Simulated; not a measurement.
Ta3+, 70 electrons, occupied as [Xe] 4f14 5d2. Calculated with a radial shooting solver on a logarithmic mesh with Libxc functionals: Dirac Kohn-Sham, LDA (Slater exchange, VWN5 correlation), spin-unpolarised, spherical densities, point nucleus; open shells are shared between the two j in proportion to 2j + 1.

Normalised radial functions P(r) = r R(r) (large component), r in bohr:

```
   r/bohr * 5s1/2 (the largest magnitude, 1.05, reaches the edge; | marks zero)
 0.001998                             |  *
 0.003153                             |   *
 0.004934                             |   *
 0.007785                             |    *
  0.01228                             |   *
  0.01938                             |*
  0.03058                         *   |
  0.04824                      *      |
  0.07612                         *   |
   0.1191                             |       *
    0.188                             |       *
   0.2966                  *          |
   0.4679                    *        |
   0.7382                             |                    *
    1.165                             |                          *
    1.838                             |         *
    2.876                             |*
    4.538                             *
     7.16                             *
```

5s1/2: eigenvalue -101.17 eV, 4 radial nodes at r = 0.0223, 0.0889, 0.231, 0.543 bohr, <r> = 1.10 bohr, 90 % of the charge inside 1.58 bohr.

Cost: the run behind this took 0.25 s of wall time on one thread (processor not recorded).
